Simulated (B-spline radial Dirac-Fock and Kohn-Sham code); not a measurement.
# How the binding energies of Ds¹⁰⁸⁺ add up

System: the Ds¹⁰⁸⁺ ion, 1s2 (predicted ground configuration); nuclear rms radius 6.0522 fm (A = 282).

Input file task.json (cfg lists n, l and occupation; rrms is the nuclear radius in fm):

```json
{"items": [{
  "Z": 110,
  "q": 108,
  "cfg": [[1, 0, 2]],
  "A": 282,
  "rrms": 6.0522,
  "do": ["binding"]
}]}
```

Command: `python xray_run.py task.json out`

The computed values come from an atomic code on a B-spline grid: multi-electron Dirac-Fock with separately optimised hole states, Breit and Lamb-shift corrections added in first order. Electron correlation is not included. Energies are counted from the vacuum level.

All terms are in eV, carry their sign (relaxation lowers the binding energy) and add up to the binding energy; ⟨r⟩ is the mean radius of the orbital in the initial state.

| subshell | −ε (Koopmans) | relaxation | Gaunt | retardation | self-energy | vacuum polarisation | binding energy | ⟨r⟩ (bohr) |
| --- | --- | --- | --- | --- | --- | --- | --- | --- |
| K (1s) | 202251.1 | -3.47 | -623.90 | 0.00 | -765.77 | 258.78 | 201116.8 | 0.010 |

For the deepest level, K (1s), the Breit terms make up -0.310 % of the binding energy, QED -0.252 % and orbital relaxation -0.002 %.

Going to the tabulated ground configuration of the next ion removes an electron from K (1s), computed at 201116.8 eV. NIST lists 201112 ± 15 eV as the ionisation energy of this species (theoretical), -4.77 eV from the computed value, within the stated uncertainty.
